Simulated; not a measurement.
Reaction (hydrogenolysis of a B–N bond): `O/C=N/BF` + H₂ → `BF` + `N=CO`

Calculated with an electronic-structure code (gas phase, PBE0-D4/def2-TZVP geometries, no zero-point term in ΔE). CCSD(T)/CBS is the MP2 limit (def2-TZVPP, def2-QZVPP) plus CCSD(T) − MP2 in def2-TZVPP, frozen cores. This one scheme is used for every species. DFT in def2-TZVPP. B3LYP here is the variant with VWN-RPA as its local correlation; programs differ in this. One conformer a species, not always the lowest.

Task: Is it downhill or uphill in electronic energy at CCSD(T)/CBS, and by how much? (An estimate is asked.)

Result: Computed: Uphill: ΔE = +71.0 kJ/mol.

Task: What do these levels give: B3LYP-D4, r2SCANh-D4, B2PLYP, PBE-QIDH, BLYP, LC-ωPBE, HF/def2-SVP, CCSD/def2-SVP, CCSD(T)/def2-SVP, SCS-MP2/def2-TZVPP, CCSD/def2-TZVPP, HF/CBS(def2)? (Estimate.)

Result: the program gave: B3LYP-D4 81.5, r2SCANh-D4 84.2, B2PLYP 74.9, PBE-QIDH 74.3, BLYP 79.2, LC-ωPBE 72.3, HF/def2-SVP 62.9, CCSD/def2-SVP 73.7, CCSD(T)/def2-SVP 77.5, SCS-MP2/def2-TZVPP 69.0, CCSD/def2-TZVPP 65.3, HF/CBS(def2) 52.9 kJ/mol.

Largest T1 diagnostic among the species: 0.015.

From PBE to PBE0 (25 % exact exchange), in def2-TZVPP and without D4, ΔE moves by −6.0 kJ/mol. Leaving LDA and LC-ωPBE aside and taking each functional with its dispersion term where it has one, the values, not all of them listed here, spread over 14.4 kJ/mol, from ωB97X-V to PBE-D4. LDA lies +16.0 kJ/mol from PBE without D4.

Wall times of runs on species here (2 to 8 atoms): CCSD(T)/def2-SVP single point (4 runs), 0.1 to 3.3 s each; r2SCANh-D4/def2-TZVPP single point (4 runs), 0.2 to 3.8 s each; CCSD(T)/def2-TZVPP single point (4 runs), 0.1 to 75 s each; MP2/def2-QZVPP single point, 14 s. They ran on 2 threads of Arm Neoverse V2 (where recorded). Some hosts were shared, and the program was a development build.
